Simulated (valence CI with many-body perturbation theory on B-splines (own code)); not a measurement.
# E1 line list for Rg⁷⁷⁺

Method: valence CI with perturbative core correlation (CI+MBPT): six valence electrons over a frozen Dirac-Fock core [Ar] 3d10, radial functions for each j: 9 s, 9 p, 8 d, 6 f, 3 g, 1 h, with the one-electron correlation potential Σ1, the two-electron term Σ2, the three-electron term Σ3, Breit, model QED; selected CI, second order for the rest, scaled by the run's own slope (own B-spline code, finite nucleus).

No measured spectrum was set against this ion. As an estimate, large intervals hold to a few tenths of a per cent, small ones and those within an open d or f shell to about a per cent. Among the levels kept, up to 740 cm⁻¹ of a level comes from second order outside the variational space, and about a tenth of that is noise between levels of different J, which matters for small intervals. The start configuration was taken from a lighter ion of the sequence.

Lines 1 to 50 of 184 in falling wavelength, among levels below 9588.0 × 10³ cm⁻¹, chosen from the strongest by gf and those to the six lowest levels. Wavelengths and rates use the calculated energies. Electric multipoles are in the length gauge with retardation, E1 and E2 with the static RPA response of the core. Weak lines are less certain than strong ones. Lines between different terms over intervals too small for the method are left out, as are lines whose strength nearly cancels. The highest levels of a list are the least certain.

Levels are named by their leading jj configuration (3d3/2^4 stands for four electrons in 3d with j = 3/2), which in mixed levels can hold well under half, so a name can repeat and another be missing.

```csv
λ vac (Å),Upper,Lower,A (s⁻¹),S (a.u.)
82.29,(4s^2 4p1/2^2 4d3/2 4f5/2) J=3,(4s^2 4p1/2^2 4d5/2^2) J=4,3.51e+07,6.77e-05
63.49,(4s^2 4p1/2^2 4d3/2 4f7/2) J=4,(4s^2 4p1/2^2 4d5/2^2) J=4,6.68e+07,7.60e-05
63.10,(4s^2 4p1/2^2 4d3/2 4f7/2) J=3,(4s^2 4p1/2^2 4d5/2^2) J=2,3.73e+07,3.24e-05
61.72,(4s^2 4p1/2^2 4d3/2 4f7/2) J=3,(4s^2 4p1/2^2 4d5/2^2) J=4,1.59e+08,1.29e-04
60.99,(4s^2 4p1/2^2 4d3/2 4f7/2) J=2,(4s^2 4p1/2^2 4d5/2^2) J=2,5.46e+07,3.05e-05
59.16,(4s 4p1/2^2 4p3/2^3) J=2,(4s^2 4p1/2 4p3/2^3) J=2,3.76e+10,1.92e-02
58.51,(4s^2 4p1/2^2 4d3/2 4f5/2) J=1,(4s^2 4p1/2 4p3/2^3) J=2,2.54e+08,7.54e-05
57.15,(4s 4p1/2^2 4p3/2^3) J=2,(4s^2 4p1/2 4p3/2^3) J=1,4.96e+10,2.28e-02
54.11,(4s^2 4p1/2^2 4d3/2 4f5/2) J=4,(4s^2 4p1/2^2 4p3/2 4f7/2) J=4,1.46e+08,1.03e-04
53.64,(4s 4p1/2^2 4p3/2^3) J=1,(4s^2 4p1/2 4p3/2^3) J=2,1.18e+11,2.70e-02
52.43,(4s^2 4p1/2^2 4d3/2 4f5/2) J=3,(4s^2 4p1/2^2 4p3/2 4f7/2) J=2,5.69e+07,2.84e-05
51.98,(4s 4p1/2^2 4p3/2^3) J=1,(4s^2 4p1/2 4p3/2^3) J=1,2.45e+10,5.10e-03
49.91,(4s^2 4p1/2^2 4d3/2 4f5/2) J=3,(4s^2 4p1/2^2 4p3/2 4f7/2) J=4,1.30e+09,5.59e-04
49.53,(4s^2 4p1/2^2 4d3/2 4f5/2) J=3,(4s^2 4p1/2^2 4p3/2 4f7/2) J=3,2.59e+08,1.09e-04
45.73,(4s^2 4p1/2^2 4d3/2 4f5/2) J=4,(4s^2 4p1/2^2 4p3/2 4f5/2) J=4,1.47e+10,6.26e-03
44.46,(4s^2 4p1/2 4p3/2^2 4d3/2) J=2,(4s^2 4p1/2 4p3/2^3) J=2,1.71e+10,3.71e-03
44.39,(4s^2 4p1/2 4p3/2^2 4d3/2) J=1,(4s^2 4p1/2 4p3/2^3) J=2,5.44e+10,7.04e-03
44.29,(4s^2 4p1/2^2 4d3/2 4d5/2) J=3,(4s^2 4p1/2^2 4p3/2 4d5/2) J=3,9.55e+09,2.87e-03
44.23,(4s^2 4p1/2^2 4d3/2 4d5/2) J=2,(4s^2 4p1/2^2 4p3/2 4d5/2) J=1,1.62e+10,3.45e-03
43.86,(4s^2 4p1/2^2 4d3/2 4d5/2) J=4,(4s^2 4p1/2^2 4p3/2 4d5/2) J=3,6.24e+09,2.34e-03
43.39,(4s^2 4p1/2^2 4d3/2 4d5/2) J=1,(4s^2 4p1/2^2 4p3/2 4d5/2) J=1,1.72e+10,2.07e-03
43.38,(4s^2 4p1/2^2 4d3/2 4f5/2) J=2,(4s^2 4p1/2^2 4p3/2 4f5/2) J=1,3.26e+10,6.56e-03
43.37,(4s^2 4p1/2 4p3/2^2 4d3/2) J=3,(4s^2 4p1/2 4p3/2^3) J=2,2.54e+10,7.16e-03
43.33,(4s^2 4p1/2^2 4p3/2 4d3/2) J=1,(4s^2 4p1/2^2 4p3/2^2) J=0,3.69e+10,4.44e-03
43.32,(4s^2 4p1/2 4p3/2^2 4d3/2) J=2,(4s^2 4p1/2 4p3/2^3) J=1,7.56e+09,1.52e-03
43.25,(4s^2 4p1/2^2 4d3/2 4f7/2) J=3,(4s^2 4p1/2^2 4p3/2 4f7/2) J=2,4.60e+10,1.29e-02
43.25,(4s^2 4p1/2 4p3/2^2 4d3/2) J=1,(4s^2 4p1/2 4p3/2^3) J=1,1.37e+10,1.65e-03
43.13,(4s^2 4p1/2^2 4d3/2 4f5/2) J=4,(4s^2 4p1/2^2 4p3/2 4f5/2) J=3,1.34e+10,4.79e-03
43.12,(4s^2 4p1/2^2 4d3/2 4d5/2) J=2,(4s^2 4p1/2^2 4p3/2 4d5/2) J=3,2.80e+10,5.55e-03
43.04,(4s^2 4p1/2 4p3/2^2 4d3/2) J=0,(4s^2 4p1/2 4p3/2^3) J=1,1.09e+11,4.29e-03
42.70,(4s^2 4p1/2^2 4d3/2 4f5/2) J=3,(4s^2 4p1/2^2 4p3/2 4f5/2) J=4,2.55e+10,6.84e-03
42.31,(4s^2 4p1/2^2 4d3/2 4f7/2) J=4,(4s^2 4p1/2^2 4p3/2 4f7/2) J=4,2.07e+10,6.96e-03
42.30,(4s^2 4p1/2^2 4d3/2^2) J=2,(4s^2 4p1/2^2 4p3/2 4d3/2) J=3,4.09e+10,7.65e-03
42.27,(4s^2 4p1/2^2 4d3/2^2) J=2,(4s^2 4p1/2^2 4p3/2 4d3/2) J=1,4.87e+10,9.07e-03
42.25,(4s^2 4p1/2^2 4d3/2 4f7/2) J=2,(4s^2 4p1/2^2 4p3/2 4f7/2) J=2,2.68e+10,4.99e-03
42.18,(4s^2 4p1/2^2 4d3/2 4f5/2) J=2,(4s^2 4p1/2^2 4p3/2 4f5/2) J=3,2.82e+10,5.22e-03
42.07,(4s^2 4p1/2^2 4p3/2 4d3/2) J=2,(4s^2 4p1/2^2 4p3/2^2) J=2,5.29e+10,9.72e-03
42.04,(4s^2 4p1/2^2 4d3/2 4f7/2) J=4,(4s^2 4p1/2^2 4p3/2 4f7/2) J=3,4.30e+10,1.42e-02
41.96,(4s^2 4p1/2^2 4d3/2 4f7/2) J=4,(4s^2 4p1/2^2 4p3/2 4f7/2) J=5,2.74e+10,9.00e-03
41.74,(4s^2 4p1/2^2 4d3/2 4d5/2) J=3,(4s^2 4p1/2^2 4p3/2 4d5/2) J=2,3.35e+10,8.42e-03
41.52,(4s^2 4p1/2^2 4d3/2 4f7/2) J=3,(4s^2 4p1/2^2 4p3/2 4f7/2) J=4,3.80e+10,9.40e-03
41.26,(4s^2 4p1/2^2 4d3/2 4f7/2) J=3,(4s^2 4p1/2^2 4p3/2 4f7/2) J=3,2.70e+08,6.55e-05
41.24,(4s^2 4p1/2^2 4d3/2^2) J=2,(4s^2 4p1/2^2 4p3/2 4d3/2) J=2,5.68e+10,9.83e-03
41.08,(4s^2 4p1/2^2 4d3/2 4f5/2) J=3,(4s^2 4p1/2^2 4p3/2 4f5/2) J=2,4.34e+10,1.04e-02
41.07,(4s^2 4p1/2^2 4d3/2 4f7/2) J=5,(4s^2 4p1/2^2 4p3/2 4f7/2) J=4,3.90e+10,1.47e-02
41.06,(4s^2 4p1/2^2 4p3/2 4d3/2) J=1,(4s^2 4p1/2^2 4p3/2^2) J=2,8.66e+10,8.88e-03
41.03,(4s^2 4p1/2^2 4p3/2 4d3/2) J=3,(4s^2 4p1/2^2 4p3/2^2) J=2,1.81e+10,4.31e-03
40.75,(4s^2 4p1/2^2 4d3/2 4f7/2) J=5,(4s^2 4p1/2^2 4p3/2 4f7/2) J=5,6.44e+10,2.37e-02
40.70,(4s^2 4p1/2^2 4d3/2 4d5/2) J=2,(4s^2 4p1/2^2 4p3/2 4d5/2) J=2,2.10e+09,3.49e-04
40.66,(4s^2 4p1/2^2 4p3/2 4f5/2) J=2,(4s^2 4p1/2^2 4p3/2 4d5/2) J=1,8.72e+09,1.45e-03
```

The calculation behind this took 12 min (wall time) on one thread of Intel Xeon at 2.3 GHz. The host was shared with other jobs, which can slow a run.
